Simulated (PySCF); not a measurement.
CH8N2Si, SMILES [SiH](N)(C)N. Atoms are numbered in the order given.

```xyz
12

Si    -0.3503    -0.0910     0.0000
C      0.1247     1.7249     0.0000
N      0.2185    -0.7512     1.5108
N      0.2185    -0.7512    -1.5108
H     -1.8194    -0.3415     0.0000
H     -0.2628     2.2347     0.8954
H      1.2226     1.8412     0.0000
H     -0.2628     2.2347    -0.8954
H     -0.0654    -1.6867     1.7886
H      1.1754    -0.5775     1.8070
H     -0.0654    -1.6867    -1.7886
H      1.1754    -0.5775    -1.8070
```

Geometry optimised at B3LYP-D3(BJ)/def2-SVP. Other conformers were not sampled.

Calculation: B3LYP/def2-TZVP (PySCF).

ESP charges are fitted to the potential on shells at 1.4 to 2.0 van der Waals radii. Atomic charges (e):

| atom | ESP fit | IAO | meta-Löwdin | Löwdin | Mulliken |
|---|---|---|---|---|---|
| Si1 | (withheld) | 1.17 | 0.98 | 0.07 | 0.55 |
| C2 | -0.67 | -0.73 | -0.60 | -0.44 | -0.47 |
| N3 | (withheld) | -0.87 | -0.75 | -0.28 | -0.61 |
| N4 | (withheld) | -0.87 | -0.75 | -0.28 | -0.61 |
| H5 | (withheld) | -0.17 | -0.14 | -0.04 | -0.08 |
| H6 | 0.16 | 0.16 | 0.13 | 0.13 | 0.13 |
| H7 | 0.18 | 0.14 | 0.11 | 0.12 | 0.11 |
| H8 | 0.16 | 0.16 | 0.13 | 0.13 | 0.13 |
| H9 | 0.39 | 0.26 | 0.23 | 0.15 | 0.22 |
| H10 | 0.39 | 0.26 | 0.22 | 0.15 | 0.21 |
| H11 | 0.39 | 0.26 | 0.23 | 0.15 | 0.22 |
| H12 | 0.39 | 0.26 | 0.22 | 0.15 | 0.21 |

Question: Some entries are withheld; supply them. (Estimate from the structure and the level; the computed values follow.)

Answer: 
- Si1, ESP fit: 1.05
- N3, ESP fit: -1.13
- N4, ESP fit: -1.13
- H5, ESP fit: -0.16

Question: Give the Mayer and Wiberg (Löwdin basis) orders of the bonds. (Estimate from the structure and the level; the computed values follow.)

Answer: 
```tsv
bond	Mayer	Wiberg
Si1–C2	0.99	1.18
Si1–N3	1.11	1.49
Si1–N4	1.11	1.49
Si1–H5	0.96	0.89
C2–H6	0.95	0.91
C2–H7	0.95	0.90
C2–H8	0.95	0.91
N3–H9	0.93	0.96
N3–H10	0.93	0.96
N4–H11	0.93	0.96
N4–H12	0.93	0.96
```
